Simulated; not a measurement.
Values are calculated unless marked as measured or tabulated.
All-electron atom: F2+ in [He] 2s2 2p3. Level of theory: scalar-relativistic Kohn-Sham, r2SCAN, spin-polarised, spherical densities, finite nucleus; open shells are filled with parallel spins first; meta-GGA in the generalised Kohn-Sham scheme; Fermi nuclear charge, rms radius 2.8976 fm (a radial shooting solver on a logarithmic mesh with Libxc functionals).

Unscreened Slater integrals over Kohn-Sham orbitals (eV). They are taken over the spin-up orbitals.

integral    value
F0(2p,2p)  28.485
F2(2p,2p)  13.153
F0(2p,2s)  27.728
G1(2p,2s)  16.815
F0(2p,1s)  40.055
G1(2p,1s)  4.9650
F0(2s,2s)  27.276
F0(2s,1s)  38.523
G0(2s,1s)  3.0939
F0(1s,1s)  145.34

Derived for the open shells (J is the average intra-shell exchange parameter used in DFT+U). 2p: J = F2/5 = 2.631 eV.

Timing: the run behind this needed 0.1 s (wall time) on one thread (processor not recorded).
